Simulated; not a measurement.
Reaction (ligand exchange at the Si–O bond): `CCO[SiH2]Cl` + `C=CCN` → `C=CCN[SiH2]Cl` + `CCO`

Gas-phase electronic energies from the program, PBE0-D4/def2-TZVP geometries. CBS: MP2 limit from def2 TZ/QZ plus the TZ coupled-cluster correction, frozen cores. Functionals use def2-TZVPP. Each species was taken in one conformer, which may not be the lowest.

| species | PBE energy (Eh) |
| --- | --- |
| `CCO[SiH2]Cl` | -904.97920 |
| `C=CCN` | -173.08312 |
| `C=CCN[SiH2]Cl` | -923.14357 |
| `CCO` | -154.90823 |

Question: Work out ΔE.

Answer: ΔE = (-923.14357) + (-154.90823) − (-904.97920) − (-173.08312) = 0.01052 Eh = +6.6 kcal/mol. CCSD(T)/CBS gives +8.0 kcal/mol.

Largest T1 diagnostic among the species: 0.010.

The D4 term adds −0.8 kcal/mol with B3LYP and −0.5 kcal/mol with PBE0; it sums over pairs of atoms, weighted by their polarisabilities, and B3LYP, whose exchange is more repulsive, gets the larger term. In def2-TZVPP, CCSD(T) changes the Hartree–Fock value by −2.5 kcal/mol (the triples alone add −0.3 kcal/mol) and MP2 changes it by −2.7 kcal/mol.

B3LYP here is the variant with VWN-RPA as its local correlation; programs differ in this.

Wall times of runs on species here: PBE0-D4/def2-TZVP vibrational analysis (3 runs), 63 s to 5.1 min each. They ran on 2 to 4 threads of Arm Neoverse N1 (where recorded). Some shared hosts; development build.
